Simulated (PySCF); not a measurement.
C₅H₆BF, SMILES C#CC(=C)B(C)F. Atoms are numbered in the order given.

```xyz
13

C     -0.5778     2.7268     0.0000
C     -0.0255     1.6460     0.0000
C      0.5832     0.3525     0.0000
C      1.9275     0.2194     0.0000
B     -0.3492    -0.9163     0.0000
C      0.1218    -2.4083     0.0000
F     -1.6614    -0.6926     0.0000
H     -1.0641     3.6846     0.0000
H      2.5950     1.0862     0.0000
H      2.3936    -0.7688     0.0000
H     -0.3048    -2.9197     0.8796
H      1.2076    -2.5665     0.0000
H     -0.3048    -2.9197    -0.8796
```
Charge 0, spin multiplicity 1.

Geometry optimised at PBE0-D3(BJ)/def2-SVP. The structure was generated by enumeration, and PubChem lists no compound with its InChIKey, so it may never have been made. One conformer was computed; it need not be the lowest.

Level of theory: PBE0/def2-TZVP run with PySCF.

ESP charges are fitted to the potential on shells at 1.4 to 2.0 van der Waals radii. Atomic charges (e):

```tsv
atom	meta-Löwdin	ESP fit	Mulliken	IAO
C1	-0.21	-0.49	-0.14	-0.24
C2	-0.03	0.09	0.03	-0.02
C3	-0.11	-0.10	-0.21	-0.16
C4	-0.18	-0.37	-0.21	-0.23
B5	0.45	0.72	0.34	0.55
C6	-0.49	-0.87	-0.45	-0.61
F7	-0.29	-0.31	-0.23	-0.31
H8	0.18	0.33	0.18	0.21
H9	0.14	0.20	0.14	0.17
H10	0.13	0.17	0.13	0.15
H11	0.14	0.22	0.15	0.17
H12	0.12	0.20	0.12	0.15
H13	0.14	0.22	0.15	0.17
```

Computed Mayer and Wiberg (Löwdin basis) orders of the bonds:
| bond | Mayer | Wiberg |
|---|---|---|
| C1–C2 | 2.66 | 2.88 |
| C2–C3 | 1.16 | 1.25 |
| C3–C4 | 1.76 | 1.89 |
| C3–B5 | 1.02 | 1.07 |
| B5–C6 | 1.07 | 1.32 |
| B5–F7 | 1.22 | 2.04 |
| C1–H8 | 0.98 | 0.92 |
| C4–H9 | 0.94 | 0.88 |
| C4–H10 | 0.95 | 0.87 |
| C6–H11 | 0.94 | 0.84 |
| C6–H12 | 0.96 | 0.87 |
| C6–H13 | 0.94 | 0.84 |
